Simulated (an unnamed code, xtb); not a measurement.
One start, two levels: Ga(Me)2(NH2) (intended: SMILES [CH3][Ga]([CH3])[NH2]), torsions set: C2-Ga1-C6-H7 = 60 deg, C2-Ga1-N10-H11 = 90 deg.

```xyz
12

Ga     0.0364     0.1204    -0.0365
C      1.3646    -1.3186     0.5134
H      2.1144    -1.4725    -0.2665
H      0.8641    -2.2717     0.6978
H      1.8890    -1.0226     1.4246
C     -1.9672    -0.0829    -0.3188
H     -2.4537    -0.4208     0.5992
H     -2.1741    -0.8196    -1.0984
H     -2.4227     0.8674    -0.6082
N      0.7185     1.8010    -0.2599
H      1.0851     2.1679    -1.1298
H      0.9453     2.4520     0.4831
```
Charge 0, spin multiplicity 1.

With GFN2-xTB (xtb) the first stationary point (very flat minimum (lowest mode 4 cm⁻¹; its symmetry is not resolved)) lies 4.99 kcal/mol below the start; the intended bonds are there; point group C1.

### Question
What does PBE0/def2-TZVP, restricted (unnamed code) give from the same start?

### Answer
The same connectivity: the first stationary point (minimum) lies 14.2 kcal/mol below the start; the intended bonds are there; point group C2 (very nearly C2v, with the methyl groups slightly turned).
Bond lengths (Å): Ga1–C2 1.968, Ga1–C6 1.968, Ga1–N10 1.825, C2–H3 1.093, C2–H4 1.093, C2–H5 1.091, C6–H7 1.093, C6–H8 1.093, C6–H9 1.091, N10–H11 1.006, N10–H12 1.006; angles (°): C2–Ga1–C6 126.1, C2–Ga1–N10 117.0, C6–Ga1–N10 117.0, Ga1–C2–H3 110.5, Ga1–C2–H4 110.7, Ga1–C2–H5 111.8, H3–C2–H4 107.1, H3–C2–H5 108.2, H4–C2–H5 108.3, Ga1–C6–H7 110.5, Ga1–C6–H8 110.7, Ga1–C6–H9 111.8, H7–C6–H8 107.1, H7–C6–H9 108.2 (the first ones only).  Bonds are judged by distance (1.2 times the sum of covalent radii, 1.32 for bridging hydrogen, 1.5 where pieces are held stiffly; atoms across a flat four-ring of two O, N, S or halogen bridges, and doubly bridged s-block atoms, are not joined).
